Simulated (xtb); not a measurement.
xtb input (GFN1-xTB):

```bash
xtb mol.xyz --gfn 1 --opt tight --chrg 0 --uhf 0
```
mol.xyz:
```
3

Ce     0.03012061     0.11674394     0.06311821
O      1.18509916    -0.17020471    -1.31438552
O     -1.40347359    -0.67618887     0.85677852
```

From its output:

```
[ERROR] Program stopped due to fatal error
-5- Geometry optimization failed
-4- xtb_geoopt: Trying to recover from failed geometry optimization
-3- xtb_geoopt: Geometry optimization did not converge
-2- optimizer_ancopt: Could not relax/optimize structure
-1- optimizer_relax: |grad| > 500, something is totally wrong!
########################################################################
```

The run did not converge; its last values are not results.
